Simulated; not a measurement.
`C[S][Al]([F])[Cl]` + `C[O][Sn]([CH3])([F])[Si](C)(C)C` → `C[Si](C)(C)[Al]([F])[Cl]` + `C[O][Sn]([CH3])([F])[S]C`  (redistribution)

Gas-phase electronic energies from the program, PBE0-D4/def2-TZVP geometries. CCSD(T)/CBS adds triple-zeta CCSD(T) − MP2 to the extrapolated MP2 energy (def2 sets, frozen cores). DFT in def2-TZVPP. def2 core potentials past Kr. For Sn outer-core shells are correlated without core-valence functions, which leaves a few kJ/mol of doubt a bond. Each species was taken in one conformer, which may not be the lowest.

(1) Is it downhill or uphill in electronic energy at CCSD(T)/CBS, and by how much? (An estimate is asked.)

(2) What do these levels give: PBE0-D4, r2SCAN0-D4, PBE, r2SCAN0, RPA@PBE/def2-TZVPP, SCS-MP2/def2-TZVPP? (Estimate.)

Largest T1 diagnostic among the species: 0.013.

Answers

(1) Computed: Uphill: ΔE = +16.9 kcal/mol.

(2) Computed: PBE0-D4 16.2, r2SCAN0-D4 17.8, PBE 15.1, r2SCAN0 17.6, RPA@PBE/def2-TZVPP 15.9, SCS-MP2/def2-TZVPP 17.2 kcal/mol.

Leaving LDA and LC-ωPBE aside and taking each functional with its dispersion term where it has one, the values, not all of them listed here, spread over 2.2 kcal/mol, from PBE-D4 to r2SCAN0-D4. LDA lies +1.4 kcal/mol from PBE without D4. From BLYP to BHLYP (50 % exact exchange), in def2-TZVPP and without D4, ΔE moves by +1.3 kcal/mol.

Wall-clock times of runs on species here (8 to 24 atoms): PBE0-D4/def2-TZVPP single point (4 runs), 3.9 to 15 s each on 2 to 6 threads, plus one NVIDIA H100 GPU for 3 of the runs; PBE0-D4/def2-TZVP vibrational analysis (3 runs), 2.3 to 4.2 min each on 2 to 4 threads, plus one NVIDIA H100 GPU for 2 of the runs. The processor wasn't recorded. Some GPUs were shared, and the program was a development build.
